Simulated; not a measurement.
Gas-phase electronic energies from the program, PBE0-D4/def2-TZVP geometries. CBS: MP2 limit from def2 TZ/QZ plus the TZ coupled-cluster correction, frozen cores. This one scheme is used for every species. Functionals use def2-TZVPP. B3LYP here is the variant with VWN-RPA as its local correlation; programs differ in this. Each species was taken in one conformer, which may not be the lowest.

Reaction (formal hydrolysis of a B–N bond): `N=C=CNB[SiH3]` + H₂O → `OB[SiH3]` + `N=C=CN`

`N=C=CNB[SiH3]`:

```xyz
13

N     0.129   -0.514    3.724
C     0.405   -0.633    2.540
C     0.583   -0.868    1.262
N     0.006   -0.113    0.228
B     0.221   -0.289   -1.137
Si   -0.723    0.894   -2.460
H     0.741    0.109    4.255
H     1.232   -1.680    0.961
H    -0.628    0.605    0.548
H     0.978   -1.160   -1.461
H     0.243    1.649   -3.308
H    -1.592    0.106   -3.381
H    -1.594    1.895   -1.770
```

H₂O:

Z-matrix (Å, degrees):
```
O
H 1 0.960
H 1 0.960 2 105.1
```

`OB[SiH3]`:

Cartesian coordinates in Å:
```
O 1.396 1.120 0.400
B 0.403 0.260 0.715
Si -0.736 -0.531 -0.764
H 1.883 1.443 1.164
H 0.215 -0.022 1.872
H -2.168 -0.187 -0.531
H -0.636 -2.019 -0.731
H -0.356 -0.064 -2.125
```

`N=C=CN`:

Cartesian coordinates in Å:
```
N -0.350 1.769 -1.092
C 0.037 0.705 -0.619
C 0.509 -0.379 -0.056
N -0.113 -1.098 0.996
H -1.036 1.670 -1.843
H 1.397 -0.825 -0.488
H 0.512 -1.202 1.786
H -0.955 -0.640 1.317
```

Task: Is it downhill or uphill in electronic energy at CCSD(T)/CBS, and by how much? (An estimate is asked.)

Result: the program gave: Uphill: ΔE = +6.2 kcal/mol.

Task: What do these levels give: B3LYP-D4, ωB97X-V, PBE0, B3LYP, MP2/def2-QZVPP, CCSD/CBS(def2)? (Best estimate.)

Result: the program gave: B3LYP-D4 5.2, ωB97X-V 3.7, PBE0 5.0, B3LYP 3.7, MP2/def2-QZVPP 6.8, CCSD/CBS(def2) 5.4 kcal/mol.

Largest T1 diagnostic among the species: 0.016.

In def2-TZVPP, CCSD(T) changes the Hartree–Fock value by +4.6 kcal/mol (the triples alone add +0.8 kcal/mol) and MP2 changes it by +5.5 kcal/mol. The D4 term adds +1.5 kcal/mol with B3LYP and +0.9 kcal/mol with PBE0; it sums over pairs of atoms, weighted by their polarisabilities, and B3LYP, whose exchange is more repulsive, gets the larger term.

Wall times of runs on species here (3 to 13 atoms): CCSD(T)/def2-QZVPP single point, 1.4 s on 2 threads; PBE0-D4/def2-TZVPP single point (4 runs), 0.2 to 3.9 s each on 2 to 4 threads; wB97X-V/def2-TZVPP single point (4 runs), 0.5 to 10 s each on 2 to 4 threads; MP2/def2-QZVPP single point (3 runs), 11 to 35 s each on 2 to 4 threads; CCSD(T)/def2-TZVPP single point (4 runs), 0.3 s to 17 min each on 2 to 4 threads; PBE0-D4/def2-TZVP vibrational analysis (3 runs), 0.8 to 73 s each on 2 threads. The processor was Arm Neoverse V1 (where recorded). Some hosts were shared with other jobs. The program was a development build.
